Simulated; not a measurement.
Geometry optimisation, DFT PBE, scalar-relativistic, plane waves, PAW.

Input:

```yaml
crystal:
  lattice:
    - [-2.29, -3.966396, 0.0]
    - [3.435, -1.983198, 0.0]
    - [0.0, 0.0, 7.17686]
  atoms:
    - { symbol: Be, position: [0.75, 0.5, 0.0] }
    - { symbol: Be, position: [0.5, 0.3333333, 0.25] }
    - { symbol: Be, position: [0.75, 0.5, 0.5] }
    - { symbol: Be, position: [0.5, 0.3333333, 0.75] }
    - { symbol: Be, position: [0.5, 0.0, 0.0] }
    - { symbol: Be, position: [0.25, 0.8333333, 0.25] }
    - { symbol: Be, position: [0.5, 0.0, 0.5] }
    - { symbol: Be, position: [0.25, 0.8333333, 0.75] }
    - { symbol: Be, position: [0.25, 0.5, 0.0] }
    - { symbol: Be, position: [0.0, 0.3333333, 0.25] }
    - { symbol: Be, position: [0.25, 0.5, 0.5] }
    - { symbol: Be, position: [0.0, 0.3333333, 0.75] }
    - { symbol: Be, position: [0.0, 0.0, 0.0] }
    - { symbol: Be, position: [0.75, 0.8333333, 0.25] }
    - { symbol: Be, position: [0.0, 0.0, 0.5] }
    - { symbol: Be, position: [0.75, 0.8333333, 0.75] }
    - { symbol: B, position: [0.4890831, 0.6703386, 0.1273897] }
basis:
  ecutwfc: 420.0
kpoints:
  mp_grid: { grid: [2, 3, 2] }
hamiltonian:
  xc: pbe
scf:
  occupations: { method: fermi_dirac, width: 0.1 }
  lower_state_search: "off"
relax:
  f_tol: 0.08
  max_steps: 25
  adjacent_minimum: "off"
output:
  write_density: true
  write_potential: true
  elf: true
  volumetric_format: npy
```

Run as:

```bash
$ dft run input.yaml --threads 1 --pin off --max-ram 3072MiB --backend cpu --events-out ev --progress --plain --runs-dir out
```

**Question.** Where does it end, and by what steps?

**Answer.** The run ended unconverged. The force dipped under the threshold on the way, but the program's further checks kept it going. Limits of this set-up: coarse k mesh. After 24 steps the energy has fallen by 2.577 eV; Be5 moved furthest, 0.97 Å. Joined: Be5–Be12, Be13–B17.

| step | energy less start (eV) | largest force component (eV/Å) | accepted |
| --- | --- | --- | --- |
| 0 | 0.0000 | 3.021 | yes |
| 1 | -1.1047 | 1.580 | yes |
| 2 | -1.7023 | 0.220 | yes |
| 3 | -1.7286 | 0.076 | yes |
| 4 | -1.7341 | 0.051 | yes |
| 5 | -1.7362 | 0.038 | yes |
| 6 | -1.7368 | 0.042 | yes |
| 7 | -1.7375 | 0.054 | yes |
| 8 | -1.7435 | 0.195 | yes |
| 9 | -1.6851 | 0.614 | no |
| 10 | -1.7864 | 0.305 | yes |
| 11 | -1.8092 | 0.358 | yes |
| 12 | -1.9341 | 0.349 | yes |
| 13 | -2.0298 | 0.392 | yes |
| 14 | -2.1775 | 0.339 | yes |
| 15 | -2.1385 | 1.362 | no |
| 16 | -2.2512 | 0.233 | yes |
| 17 | -2.3183 | 0.244 | yes |
| 18 | -2.4011 | 0.425 | yes |
| 19 | -2.4767 | 0.315 | yes |
| 20 | -2.5457 | 0.233 | yes |
| 21 | -2.5611 | 0.196 | yes |
| 22 | -2.5355 | 0.246 | no |
| 23 | -2.5770 | 0.096 | yes |
| 24 | -2.5732 | 0.289 | no |

```xyz
17
Lattice="-2.2900 -3.9664 0.0000 3.4350 -1.9832 0.0000 0.0000 0.0000 7.1769" Properties=species:S:1:pos:R:3
Be 0.052 -3.978 -0.107
Be -0.107 -2.717 1.641
Be -0.188 -3.995 3.592
Be -0.205 -2.690 5.319
Be -0.348 -1.443 -0.115
Be 2.264 -2.612 1.995
Be -1.311 -2.032 3.566
Be 2.149 -2.692 5.328
Be 1.607 -2.031 0.147
Be 0.940 -0.669 1.806
Be 0.996 -2.022 3.606
Be 0.959 -0.712 5.451
Be 0.354 0.564 0.061
Be 0.755 -4.805 1.917
Be -0.136 -0.057 3.657
Be 0.959 -4.659 5.291
B 1.605 -3.738 0.821
```

Run time: 68 s on 1 thread of Arm Neoverse V1, on a shared host, peak memory 0.31 GiB.
